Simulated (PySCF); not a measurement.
Be(Br)(SMe) (CH3BeBrS), SMILES [S]([Be][Br])C. Atoms are numbered in the order given.

```xyz
7

Be     0.3174     0.2188     0.0000
Br    -0.0716    -1.7042     0.0000
S      0.6983     2.0743     0.0000
C     -0.9931     2.7855     0.0000
H     -1.5528     2.4976     0.8995
H     -0.8699     3.8765     0.0000
H     -1.5528     2.4976    -0.8995
```
Charge 0, spin multiplicity 1.

The structure is a stationary point at PBE0-D3(BJ)/def2-SVP. The values are those of a single conformer.

Calculation: PBE0/def2-TZVPD (PySCF).

Mulliken values depend strongly on the basis, most of all with diffuse functions as here. ESP charges are fitted to the potential on shells at 1.4 to 2.0 van der Waals radii. Atomic charges (e):

| atom | IAO | ESP fit | Mulliken | meta-Löwdin |
|---|---|---|---|---|
| Be1 | 1.42 | 0.43 | 0.03 | 1.24 |
| Br2 | -0.73 | -0.23 | -0.10 | -0.65 |
| S3 | -0.68 | -0.28 | -0.08 | -0.60 |
| C4 | -0.51 | -0.45 | -0.51 | -0.40 |
| H5 | 0.16 | 0.16 | 0.23 | 0.13 |
| H6 | 0.17 | 0.21 | 0.19 | 0.14 |
| H7 | 0.16 | 0.16 | 0.23 | 0.13 |
